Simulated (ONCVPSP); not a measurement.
# Cutoff test, Ra (Z = 88), ONCV

```json
{
 "Element": "Ra (Z = 88)",
 "Generator": "ONCVPSP 4.0.1",
 "Type": "optimised norm-conserving Vanderbilt (ONCV)",
 "Functional": "LDA (Perdew-Wang 92)",
 "Relativity": "scalar-relativistic",
 "Frozen core": "[Xe] 4f14 5d10",
 "Valence charge": "10",
 "Reference configuration": "6s2 6p6 7s1.5 (charge +0.5)",
 "Partial waves": "6s+7s: rc 2.60 bohr, ncon 5, nbas 9, qcut 4.8 1/bohr, 2 projectors; 6p: rc 2.55 bohr, ncon 3, nbas 8, qcut 6.4 1/bohr, 2 projectors, debl 3.1 Ha; d scattering state at 0.43 Ha: rc 2.00 bohr, ncon 4, nbas 8, qcut 5.4 1/bohr, local; f scattering state at 0.09 Ha: rc 2.00 bohr, ncon 4, nbas 9, qcut 6.3 1/bohr, 2 projectors, debl 2.6 Ha",
 "Local potential": "the d channel",
 "Core correction": "none"
}
```

In the d channel the program set the typed energies aside and used 0.050 Ha.

**Question.** For each optimised wave give the share of its norm inside rc, the residual kinetic energy above qcut (Ha) and the cutoffs (Ha) for errors of 10, 1, 0.1 and 0.01 mHa per electron.

**Answer.**

```csv
wave,norm inside rc,residual KE,10 mHa,1 mHa,0.1 mHa,0.01 mHa
6s,0.943,2.2e-05,6.7,8.7,10.6,19.0
7s,0.074,1.1e-05,5.3,8.1,9.9,12.0
6p,0.771,8.9e-09,7.9,11.1,13.7,15.7
p projector 2,0.139,5.2e-08,9.8,13.2,15.5,17.3
d projector 1,0.206,1.1e-03,4.4,15.0,55.6,73.6
f projector 1,0.639,1.7e-03,16.9,24.8,81.4,97.8
f projector 2,0.172,1.8e-02,21.2,70.2,106.4,123.2
```

The occupied waves need 11 Ha and 14 Ha for 1 and 0.1 mHa. The cutoffs count occupied waves only; projector 2 of the f channel, the hardest unoccupied one, needs 70 Ha at the loose tolerance.

Run time: the ONCVPSP run behind this took 5.1 s (wall time) on one thread (processor not recorded).
